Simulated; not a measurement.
All-electron atom: U LI in [Kr] 4d6. All-electron calculation, scalar-relativistic Kohn-Sham, LB94 model potential, spin-polarised, spherical densities, finite nucleus; open shells are filled with parallel spins first (spin-orbit coupling, left out, can overturn this in heavy ions); Fermi nuclear charge, rms radius 5.8571 fm. Program: a radial shooting solver on a logarithmic mesh with Libxc functionals.

Radial electron density D(r) = 4 pi r^2 rho(r):

| r (bohr) | D(r) (e/bohr) | spin D(r) |
|---|---|---|
| 0.001598 | 39.64 | -0.000466 |
| 0.002031 | 52.19 | -0.000602 |
| 0.002582 | 67.19 | -0.000754 |
| 0.003283 | 84.10 | -0.000906 |
| 0.00414 | 101.0 | -0.00102 |
| 0.005263 | 117.1 | -0.00104 |
| 0.00669 | 128.7 | -0.000793 |
| 0.008505 | 133.1 | 0.000208 |
| 0.01081 | 129.7 | 0.00351 |
| 0.01363 | 121.9 | 0.0135 |
| 0.01733 | 117.1 | 0.0450 |
| 0.02204 | 125.2 | 0.138 |
| 0.02801 | 148.3 | 0.387 |
| 0.03561 | 173.6 | 0.986 |
| 0.04491 | 179.3 | 2.16 |
| 0.05709 | 159.3 | 4.12 |
| 0.07258 | 139.9 | 6.26 |
| 0.09226 | 150.3 | 6.81 |
| 0.1173 | 165.3 | 4.05 |
| 0.1491 | 134.2 | 0.259 |
| 0.188 | 81.59 | 2.12 |
| 0.239 | 65.20 | 11.3 |
| 0.3039 | 66.78 | 16.9 |
| 0.3863 | 40.78 | 11.5 |
| 0.4911 | 11.41 | 3.56 |
| 0.6193 | 1.387 | 0.488 |
| 0.7873 | 0.05278 | 0.0214 |
| 1.001 | 0.0005183 | 0.000241 |

D(r) has 4 maxima, at r = 0.00857, 0.0421, 0.115, 0.281 bohr, and minima at 0.0172, 0.0755, 0.232 bohr, inside which lie 1.83, 10.90, 29.35 electrons.

Time and hardware: the run behind this took 0.18 s (wall time) on one thread (processor not recorded).
